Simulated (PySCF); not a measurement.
## Optical rotation: `C#C[C@H]1C=C(F)[C@@H]1Br`, C6H4BrF

Cartesian coordinates in Å; atom numbers follow the order of the lines, from 1:
```xyz
12

C     2.5355    0.8761    0.2476
C     1.4853    0.4680   -0.1567
C     0.2082   -0.0168   -0.6180
C    -0.2318   -1.3656   -0.0704
C    -1.2949   -0.8442    0.5296
F    -2.2834   -1.3380    1.2670
C    -1.0339    0.5696    0.1297
Br   -2.3710    1.4111   -1.0224
H     3.4620    1.2344    0.5842
H     0.1379    0.0712   -1.7050
H     0.2030   -2.3416   -0.1415
H    -0.8157    1.2751    0.9299
```

Computed, not measured: PySCF 2.14.0, TDDFT CAM-B3LYP/aug-cc-pVDZ circular dichroism and optical rotation, one conformer, gas phase. Geometry: GFN2-xTB.

The calculation is non-relativistic, which matters for the atoms heavier than Zn.

Stereocentres: C3 R, C7 R.

(1) Give the optical rotatory dispersion at 633, 589.3, 546, 436, 405, 365, 355 nm.

(2) And for the mirror image at 589.3 nm?

(3) What is the molar rotation [Φ] = [α]·M/100 of the geometry above at 589.3 nm?

## Answers

(1) [α] in deg dm⁻¹ (g/mL)⁻¹:
| λ (nm) | origin-invariant length gauge | modified velocity gauge | length gauge (centre of mass) | isotropic polarisability (au) |
| --- | --- | --- | --- | --- |
| 633 | +436.9 | +428.3 | +436.3 | 91.7 |
| 589.3 | +516.6 | +506.5 | +515.9 | 92.2 |
| 546 | +620.6 | +608.6 | +619.8 | 92.7 |
| 436 | +1107.7 | +1086.8 | +1106.5 | 95.0 |
| 405 | +1363.1 | +1337.7 | +1361.6 | 96.1 |
| 365 | +1866.1 | +1831.9 | +1864.2 | 98.0 |
| 355 | +2040.3 | +2003.1 | +2038.2 | 98.7 |

(2) -516.6 deg dm⁻¹ (g/mL)⁻¹ (origin-invariant length gauge): the same size and the opposite sign.

(3) With M = 175.00 g/mol, +904.0 deg cm² dmol⁻¹ (origin-invariant length gauge).

The first excitation lies at 5.83 eV (213 nm) with R = +8.9 × 10⁻⁴⁰ esu² cm² (velocity form).

Timing: the PySCF run behind this (12 atoms in its input) took 2.2 min of wall time on one thread of Arm Neoverse V1, with a peak memory of 1.2 GiB. The host was shared with other jobs, which can slow a run.
